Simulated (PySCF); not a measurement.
Computed vibrations of [Nd(ox)]+

[Nd(ox)]+ (singlet in the valence; each metal's 4f electrons, 3 of them, lie in its core potential, out of spins and levels). PySCF 2.14.0, RKS PBE0, Nd lcecp-1-SVP with ECP49, O def2-SVP, C def2-SVP; non-relativistic Hamiltonian with scalar-relativistic core potentials where named; density fitting; no spin-orbit coupling. Central differences of gradients.

```xyz
7

Nd    0.0000    0.0000   -1.0689
O     1.2542    0.0000    0.5501
O    -1.2542    0.0000    0.5501
C     0.7846    0.0000    1.8387
C    -0.7846    0.0000    1.8387
O     1.4460    0.0000    2.8122
O    -1.4460    0.0000    2.8122
```

Run from Python with OMP_NUM_THREADS=2. Where DIIS fails, smearing, a level shift and second-order steps follow.
It took 2.6 min on 2 threads of Arm Neoverse N1, with other jobs on the host.

Task: What are the harmonic wavenumbers and infrared intensities?

Result: Modes are labelled in C2v; negative numbers are unstable modes, those under 60 cm⁻¹ near the noise; a finer grid moves soft modes by up to 10 cm⁻¹.
```csv
cm⁻¹,km/mol,symmetry
92,0.0,a2
143,6.4,b1
337,32.7,a1
343,1.4,a1
366,21.2,b2
494,53.1,b1
551,4.5,b2
606,14.7,a1
792,96.9,b2
824,0.0,a2
888,190.6,a1
960,44.5,b2
1178,529.0,a1
1965,116.0,b2
1980,566.0,a1
```

Task: Is this a minimum?

Result: Yes. Ideal gas at 298.15 K and 1 bar: S = 355.3 J/(mol K), Cp = 93.8 J/(mol K), H − H(0 K) = 18.7 kJ/mol (rigid rotor, harmonic modes, spin degeneracy alone, that of the 4f electrons in the core included).

An lcecp potential fixes the number of 4f electrons, so in runs with it no electron can move into or out of that shell.
